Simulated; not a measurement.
Reaction (redistribution): `CC(C)O[Si]Cl` + `C#C[SiH](F)F` → `CC(C)O[SiH]` + `C#C[Si](F)(F)Cl`

Gas-phase electronic energies from the program, PBE0-D4/def2-TZVP geometries. CBS: MP2 limit from def2 TZ/QZ plus the TZ coupled-cluster correction, frozen cores. Functionals use def2-TZVPP. B3LYP here is the variant with VWN-RPA as its local correlation; programs differ in this. Each species was taken in one conformer, which may not be the lowest.

`CC(C)O[Si]Cl`:

Z-matrix (Å, degrees):
```
C
C 1 1.512
H 1 1.092 2 110.2
H 1 1.091 2 110.8 3 119.9
H 1 1.092 2 110.5 3 -119.9
C 2 1.513 1 113.0 3 61.1
O 2 1.431 1 108.0 3 -178.6
H 2 1.095 1 109.8 3 -61.1
H 6 1.093 2 110.4 1 60.5
H 6 1.092 2 110.7 1 -179.1
H 6 1.092 2 110.2 1 -59.4
Si 7 1.622 2 136.5 1 140.7
Cl 12 2.120 7 102.9 2 0.2
```

`C#C[SiH](F)F`:

Cartesian coordinates in Å:
```
C -1.968 0.120 0.016
C -0.766 0.032 0.010
Si 1.041 -0.024 -0.019
F 1.568 -0.463 1.406
F 1.509 -1.119 -1.059
H -3.032 0.190 0.023
H 1.648 1.265 -0.376
```

`CC(C)O[SiH]`:

Z-matrix (Å, degrees):
```
C
C 1 1.513
H 1 1.092 2 110.5
H 1 1.092 2 110.7 3 120.1
H 1 1.093 2 110.2 3 -120.0
C 2 1.513 1 112.7 3 59.5
O 2 1.427 1 108.5 3 179.6
H 2 1.101 1 109.2 3 -62.1
H 6 1.093 2 110.2 1 60.6
H 6 1.092 2 110.7 1 -179.6
H 6 1.092 2 110.5 1 -59.4
Si 7 1.647 2 122.5 1 118.8
H 12 1.533 7 94.3 2 180.0
```

`C#C[Si](F)(F)Cl`:

Cartesian coordinates in Å:
```
C 1.282 0.608 1.400
C 0.483 0.272 0.565
Si -0.694 -0.249 -0.688
F -0.932 0.915 -1.720
F -2.081 -0.577 -0.019
Cl -0.046 -1.877 -1.679
H 1.988 0.908 2.141
```

**Question.** Is it downhill or uphill in electronic energy at CCSD(T)/CBS, and by how much? (Best estimate.)

**Answer.** The program gave: Uphill: ΔE = +61.7 kJ/mol.

**Question.** What do these levels give: revPBE-D4, BLYP-D4, r2SCAN-D4, B3LYP-D4, ωB97X-V, revPBE, BLYP, r2SCAN, BHLYP, MP2/def2-SVP, CCSD/def2-SVP, CCSD/def2-TZVPP? (Estimate.)

**Answer.** The calculation gave: revPBE-D4 62.5, BLYP-D4 68.9, r2SCAN-D4 63.0, B3LYP-D4 67.1, ωB97X-V 61.7, revPBE 64.9, BLYP 69.9, r2SCAN 62.8, BHLYP 65.2, MP2/def2-SVP 57.4, CCSD/def2-SVP 55.6, CCSD/def2-TZVPP 58.3 kJ/mol.

Largest T1 diagnostic among the species: 0.014.

Leaving LDA and LC-ωPBE aside and taking each functional with its dispersion term where it has one, the values, not all of them listed here, spread over 13.7 kJ/mol, from B97M-V to BLYP-D4. At CCSD(T), def2-SVP lies −5.8 kJ/mol from the extrapolated value and def2-TZVPP −2.5 kJ/mol.

Wall-clock times of runs on species here (7 to 13 atoms): revPBE-D4/def2-TZVPP single point (4 runs), 1.6 to 2.9 s each; PBE-D4/def2-TZVPP single point (4 runs), 1.8 to 3.6 s each; B3LYP-D4/def2-TZVPP single point (4 runs), 3.4 to 8 s each; r2SCAN-D4/def2-TZVPP single point (4 runs), 3.5 to 7 s each; PBE0-D4/def2-TZVP relaxation (4 runs), 18 to 65 s each; CCSD(T)/def2-TZVPP single point (4 runs), 29 s to 17 min each. They ran on 2 to 4 threads of Arm Neoverse V1 or Arm Neoverse V2 (where recorded). Some hosts were shared, and the program was a development build.
